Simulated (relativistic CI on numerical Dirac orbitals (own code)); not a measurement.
## Forbidden transitions in Cn⁵¹⁺

These numbers are calculated, not measured: Dirac-Coulomb-Breit CI, separate exchange-only KLI orbitals for each configuration, QED by a radiative potential, unscaled Slater integrals (own radial code, finite nucleus).

Configurations in the expansion (outside the closed core [Kr]): 4d10 4f14 5s, 4d10 4f14 5p, 4d10 4f14 5d, 4d10 4f13 5s2, 4d10 4f14 5f, 4d10 4f14 5g, 4d10 4f13 5s 5p, 4d9 4f14 5s2, 4d10 4f14 6s, 4d10 4f13 5s 5d, 4d10 4f14 6p, 4d10 4f13 5s 5f, 4d9 4f14 5s 5p, 4d10 4f14 6d, 4d10 4f13 5s 6s, 4d10 4f14 6f, 4d10 4f13 5s 5g. Double excitations out of closed p, d and f shells are left out; levels of such configurations are missing from the list, as are those of other unlisted configurations, and high levels can miss mixing partners.

| λ vac (nm) | Lower | Upper | Type | A (s⁻¹) | E lower (eV) | E upper (eV) |
| --- | --- | --- | --- | --- | --- | --- |
| 1.5858 | 4d10 4f14 5s 2S_1/2 [1] | 4d10 4f13 5s 5p 2D_3/2 [17] | E2 | 9.76e+08 | 0.000 | 781.819 |
| 2.3154 | 4d10 4f14 5s 2S_1/2 [1] | 4d10 4f13 5s 5p 4G_5/2 [10] | E2 | 3.35e+07 | 0.000 | 535.473 |
| 3.1257 | 4d10 4f14 5s 2S_1/2 [1] | 4d10 4f13 5s2 2F°_7/2 [4] | E3 | 1.32e+03 | 0.000 | 396.661 |
| 4.3962 | 4d10 4f13 5s 5p 4D_7/2 [6] | 4d10 4f13 5s 5p 4G_11/2 [16] | E2 | 2.96e+07 | 497.560 | 779.584 |
| 4.4258 | 4d10 4f13 5s 5p 4G_5/2 [10] | 4d10 4f13 5s 5p 4D_1/2 [24] | E2 | 3.43e+07 | 535.473 | 815.613 |
| 4.4963 | 4d10 4f13 5s 5p 2G_7/2 [8] | 4d10 4f13 5s 5p 2D_3/2 [17] | E2 | 3.55e+07 | 506.069 | 781.819 |
| 4.4993 | 4d10 4f13 5s 5p 2D_5/2 [9] | 4d10 4f13 5s 5p 2D_3/2 [17] | M1 | 8.61e+07 | 506.253 | 781.819 |
| 4.5285 | 4d10 4f13 5s 5p 2G_9/2 [7] | 4d10 4f13 5s 5p 4G_11/2 [16] | E2 | 1.55e+07 | 505.795 | 779.584 |
| 4.5285 | 4d10 4f13 5s 5p 2G_9/2 [7] | 4d10 4f13 5s 5p 4G_11/2 [16] | M1 | 8.57e+07 | 505.795 | 779.584 |
| 4.5330 | 4d10 4f13 5s 5p 2G_7/2 [8] | 4d10 4f13 5s 5p 4G_11/2 [16] | E2 | 1.30e+07 | 506.069 | 779.584 |
| 4.5712 | 4d10 4f13 5s 5p 2D_5/2 [12] | 4d10 4f13 5s 5p 4D_1/2 [24] | E2 | 2.11e+07 | 544.384 | 815.613 |
| 4.5742 | 4d10 4f13 5s 5p 4F_3/2 [13] | 4d10 4f13 5s 5p 4D_1/2 [24] | M1 | 8.45e+07 | 544.564 | 815.613 |
| 32.929 | 4d10 4f13 5s2 2F°_7/2 [4] | 4d10 4f13 5s2 2F°_5/2 [5] | M1 | 4.27e+05 | 396.661 | 434.313 |

Terms are leading LS components. Brackets give the number of a level in order of energy, since labels repeat. The list gives strong lines, with weight on those to low levels. Levels whose partners in the same complex of configurations lie outside the list can be far off, and so can their lines. Rates are taken at the computed energies, electric ones in the length gauge.

At this charge energies of transitions that change n are usually good to better than 1 %, and those within a shell (Δn = 0) to a few per cent.

**Question.** From the table, what is the radiative lifetime of 4d10 4f13 5s 5p 4G_11/2?

**Answer.** The listed rates from this level add up to about 1.44e+08 s⁻¹, 100 % of its decay; with all channels τ = 6.94e-09 s.

LS names give the leading component of a level, which can be under half, so a name can repeat, a term be missing and a line seem to break the LS rules.

The run behind this took 0.86 s (wall time) on one thread of Intel Xeon 6975P-C (Granite Rapids). The host was shared with other jobs, which can slow a run.
